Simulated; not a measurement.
Md LXXXVII, configuration [Ne] 3s2 3p3. Calculated with a radial shooting solver on a logarithmic mesh with Libxc functionals: scalar-relativistic Kohn-Sham, SCAN, spin-polarised, spherical densities, finite nucleus; open shells are filled with parallel spins first (spin-orbit coupling, left out, can overturn this in heavy ions); meta-GGA in the generalised Kohn-Sham scheme; Fermi nuclear charge, rms radius 5.89 fm (estimated from 0.836 A^(1/3) + 0.57 fm).

Unscreened Slater integrals over Kohn-Sham orbitals (cm^-1). They are taken over the spin-up orbitals.

F0(3p,3p): 1589200
F2(3p,3p): 787060
F0(3p,3s): 1608400
G1(3p,3s): 1044300
F0(3p,2p): 2107200
F2(3p,2p): 549670
G0(3p,2p): 225340
G2(3p,2p): 249250
F0(3p,2s): 2078500
G1(3p,2s): 183080
F0(3s,3s): 1632500
F0(3s,2p): 2122900
G1(3s,2p): 231880
F0(3s,2s): 2110300
G0(3s,2s): 189710
F0(2p,2p): 4268600
F2(2p,2p): 1997500
F0(2p,2s): 4129700
G1(2p,2s): 2427800
F0(2s,2s): 4064200

Derived for the open shells (J is the average intra-shell exchange parameter used in DFT+U). 3p: J = F2/5 = 157400 cm^-1.

The calculation behind this took 0.15 s of wall time on one thread (processor not recorded).
